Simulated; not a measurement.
Computed with an electronic-structure code on PBE0-D4/def2-TZVP structures; ΔE is electronic, products minus reactants. CBS: MP2 limit from def2 TZ/QZ plus the TZ coupled-cluster correction, frozen cores. Functionals use def2-TZVPP. B3LYP here is the variant with VWN-RPA as its local correlation; programs differ in this. def2 core potentials past Kr. For Sb outer-core shells are correlated without core-valence functions, which leaves a few kJ/mol of doubt a bond. One conformer a species, not always the lowest.

`[CH3][Sb]([NH2])[SiH3]` + `BOCO` → `BOCO[SiH3]` + `[CH3][SbH][NH2]`  (cleavage of the Si–Sb bond)

Problem. Is it downhill or uphill in electronic energy at CCSD(T)/CBS, and by how much? (An estimate is asked.)

Solution. Computed: Downhill: ΔE = -51.9 kJ/mol.

Problem. What do these levels give: PBE0-D4, B3LYP-D4, r2SCAN, HF/def2-TZVPP, SCS-MP2/def2-QZVPP, MP2/CBS(def2)? (Estimate.)

Solution. The calculation gave: PBE0-D4 -38.9, B3LYP-D4 -53.8, r2SCAN -49.9, HF/def2-TZVPP -79.9, SCS-MP2/def2-QZVPP -61.5, MP2/CBS(def2) -51.8 kJ/mol.

Largest T1 diagnostic among the species: 0.013.

In def2-TZVPP, CCSD(T) changes the Hartree–Fock value by +23.4 kJ/mol (the triples alone add +4.0 kJ/mol) and MP2 changes it by +23.5 kJ/mol. From PBE to PBE0 (25 % exact exchange), in def2-TZVPP and without D4, ΔE moves by −6.8 kJ/mol.

Wall times of runs on species here (9 to 12 atoms): PBE0-D4/def2-TZVPP single point (4 runs), 2.3 to 3.7 s each; CCSD(T)/def2-TZVPP single point (4 runs), 61 s to 4.8 min each. They ran on 2 to 4 threads of various Arm Neoverse and Intel Xeon processors. The hosts were shared, so the times are rough. The program was a development build.
